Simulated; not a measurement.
Reaction (formal exchange of groups at the Si–N bond): `N[Si](N)([SiH3])[SiH3]` + `C=C` → `C=C[Si](N)([SiH3])[SiH3]` + NH₃

Calculated with an electronic-structure code (gas phase, PBE0-D4/def2-TZVP geometries, no zero-point term in ΔE). CCSD(T)/CBS adds triple-zeta CCSD(T) − MP2 to the extrapolated MP2 energy (def2 sets, frozen cores). This one scheme is used for every species. DFT in def2-TZVPP. Each species was taken in one conformer, which may not be the lowest.

```csv
level,ΔE (kJ/mol)
B2PLYP,48.1
CCSD/def2-TZVPP,45.9
```

Q: What does CCSD(T)/CBS give? (Estimate.)

A: Computed: +44.8 kJ/mol. The listed levels differ from it by 3.3, 1.1 kJ/mol.

Largest T1 diagnostic among the species: 0.013.

The D4 term adds −6.3 kJ/mol with B3LYP and −3.9 kJ/mol with PBE0; it sums over pairs of atoms, weighted by their polarisabilities, and B3LYP, whose exchange is more repulsive, gets the larger term. In def2-TZVPP, CCSD(T) changes the Hartree–Fock value by −14.3 kJ/mol (the triples alone add −2.7 kJ/mol) and MP2 changes it by −16.8 kJ/mol.

B3LYP here is the variant with VWN-RPA as its local correlation; programs differ in this.

CCSD(T)/CBS has its own doubt, a few kJ/mol and more with outer-core shells, so smaller differences from it don't rank the levels.

Wall times of runs on species here: PBE0-D4/def2-TZVP relaxation (4 runs), 2.4 to 54 s each. They ran on 2 to 3 threads of AMD EPYC 7R13 (where recorded), plus one NVIDIA H100 GPU for 2 of the runs. Some shared hosts and GPUs; development build.
